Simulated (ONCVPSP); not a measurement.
**PBE ONCV dataset for thulium (Tm), scalar-relativistic all-electron reference.**

| Property | Result |
| --- | --- |
| Element | thulium |
| Generator | ONCVPSP 4.0.1 |
| Type | optimised norm-conserving Vanderbilt (ONCV) |
| Functional | PBE |
| Relativity | scalar-relativistic |
| Frozen core | [Kr] 4d10 |
| Valence charge | 23 |
| Reference configuration | 4f13 5s2 5p6 6s1 (charge +1) |
| Partial waves | 5s+6s: rc 1.90 bohr, ncon 4, nbas 9, qcut 7 1/bohr, 3 projectors, debl 2.9 Ha; 5p: rc 1.45 bohr, ncon 4, nbas 7, qcut 6.1 1/bohr, 2 projectors, debl 2.1 Ha; d scattering state at 0.27 Ha: rc 1.85 bohr, ncon 4, nbas 7, qcut 4.8 1/bohr, 2 projectors, debl 1.2 Ha; 4f: rc 0.60 bohr, ncon 4, nbas 8, qcut 15.9 1/bohr, local |
| Local potential | the f channel |
| Core correction | Teter function fitted to the true core (icmod 2), fcfact 0.2 |

In the d channel the program set the typed energies aside and used 0.050, 1.250 Ha.

All-electron outer shells of the reference configuration (PBE, scalar-relativistic, ld1.x):

| shell | level (eV) | outermost node (bohr) | outermost maximum (bohr) |
| --- | --- | --- | --- |
| 5s | -60.11 | 0.59 | 1.10 |
| 5p | -33.62 | 0.63 | 1.26 |
| 4f | -9.75 | – | 0.50 |
| 6s | -9.17 | 1.48 | 3.09 |

(1) Estimate the cutoffs (Ha) at which the residual kinetic energy of the hardest occupied pseudo-wave falls to 1 and 0.1 mHa per electron.

(2) Does the potential have ghost states?

(3) Which valence shell sets the plane-wave cutoff?

Answers

(1) 797 Ha and 1215 Ha.

(2) Ghosts flagged at negative energy: s at -378.5 eV, p at -395.4 eV, d at -184.4 eV; no localised positive-energy state flagged. A true bound ghost makes a file unfit for plane-wave use.

(3) 4f: 797 Ha for 1 mHa per electron, against 32 Ha for 5p.

Tests left out (the all-electron energies of this program are off by 10 to 40 meV for near-neutral 4f atoms).

Time and hardware: the ONCVPSP run behind this took 6 s of wall time on one thread (processor not recorded).
